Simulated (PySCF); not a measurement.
A GIAO shielding run with PySCF (density fitting, non-relativistic, gas phase) on SMILES CC(F)(F)[Si@@H](S)S[SiH3], C2H8F2S2Si2:

```
$ OMP_NUM_THREADS=1 python probes_run.py task.json out

{"job": {"kind": "nmr", "xc": "PBE0", "basis": "pcSseg-1"}, "charge": 0, "multiplicity": 1}
C     -2.334231     0.668742     0.045557
C     -0.833680     0.522088    -0.049605
F     -0.233966     1.732274     0.238536
F     -0.475591     0.285461    -1.351668
Si    -0.047306    -0.795885     1.125635
S     -1.309903    -2.519062     1.018510
S      1.935556    -1.326991     0.584664
Si     2.829023     0.512308    -0.175730
H     -2.678232     1.437512    -0.643956
H     -2.603197     0.944981     1.060996
H     -2.802637    -0.278907    -0.206125
H     -0.101102    -0.201433     2.455389
H     -0.367227    -3.397003     1.311449
H      2.197949     0.806266    -1.448764
H      2.599606     1.519864     0.848329
H      4.217338     0.098728    -0.289663
```

Hardware: 1 thread of an Arm Neoverse N1, shared host. The job also computes population analyses, field gradients.

(1) How large is the calculation?

(2) How long does it take, and how much memory does it need?

Answers

(1) 98 electrons, 204 basis functions and 1156 auxiliary functions.

(2) 64 s of wall time, with 12 SCF cycles and 5 response iterations; peak memory 0.92 GiB. Times on a shared host scatter by some tens of per cent.
